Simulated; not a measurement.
Problem. All-electron atom: Db- in [Rn] 5f14 6d4 7s2. Calculated with a radial shooting solver on a logarithmic mesh with Libxc functionals: scalar-relativistic Kohn-Sham, PBEsol, spin-polarised, spherical densities, finite nucleus; open shells are filled with parallel spins first (spin-orbit coupling, left out, can overturn this in heavy ions); Fermi nuclear charge, rms radius 5.96 fm (estimated from 0.836 A^(1/3) + 0.57 fm); hard spherical wall at 5 bohr. Some entries of the table are withheld. Estimate them.

orbital,occ.,eigenvalue (eV),<1/r> (bohr^-1),r(max) (bohr)
1s down,1,-161564.3,159.6,0.006216
1s up,1,-161564.3,159.6,0.006216
2s up,1,-31875.15,37.72,0.03881
2s down,1,-31875.09,37.72,0.03881
2p up,3,-24985.26,28.72,0.03477
2p down,3,-24985.21,28.72,0.03477
3s up,1,-8367.371,13.66,0.1112
3s down,1,-8367.358,13.66,0.1112
3p up,3,-6508.830,11.19,0.1176
3p down,3,-6508.817,11.19,0.1176
3d up,5,-5218.906,10.19,0.09689
3d down,5,-5218.873,10.19,0.09689
4s up,1,-2283.459,5.989,0.2464
4s down,1,-2283.417,5.989,0.2464
4p up,3,-1680.048,5.038,0.2704
4p down,3,-1680.009,5.038,0.2704
4d up,5,-1188.547,4.531,0.2728
4d down,5,-1188.500,4.531,0.2728
4f up,7,-707.7817,4.186,0.2315
4f down,7,-707.7397,4.186,0.2315
5s up,1,-536.4516,2.805,0.4961
5s down,1,-536.3537,2.805,0.4961
5p up,3,-339.5975,2.347,0.5604
5p down,3,-339.5178,2.347,0.5604
5d up,5,-166.8306,1.983,0.6209
5d down,5,-166.7527,1.983,0.6209
6s up,1,-69.8457,1.203,1.022
6s down,1,-69.2307,1.210,1.020
6p up,3,-23.6305,0.9039,1.256
6p down,3,-22.3038,0.9150,1.248
5f up,7,-9.3448,1.457,0.7223
5f down,7,-9.0090,1.466,0.7217
7s up,1,4.7686,0.4398,2.660
7s down,1,6.8286,0.4343,2.690
6d up,4,8.7448,0.5273,1.938
6d down,0,10.8280,0.5288,1.906
7p up,0,13.2692,(1),3.229
7p down,0,14.9887,(2),3.252
6f up,0,24.5728,0.3586,3.349
6f down,0,26.3589,0.3517,3.386
7d up,0,(3),(4),3.733
7d down,0,(5),(6),3.748

Solution. 
(1) 7p up <1/r> (bohr^-1): 0.4008
(2) 7p down <1/r> (bohr^-1): 0.3941
(3) 7d up eigenvalue (eV): 27.8351
(4) 7d up <1/r> (bohr^-1): 0.4797
(5) 7d down eigenvalue (eV): 29.2886
(6) 7d down <1/r> (bohr^-1): 0.4825

Time and hardware: the run behind this took 0.37 s of wall time on one thread of Arm Neoverse V2. The host was shared with other jobs.
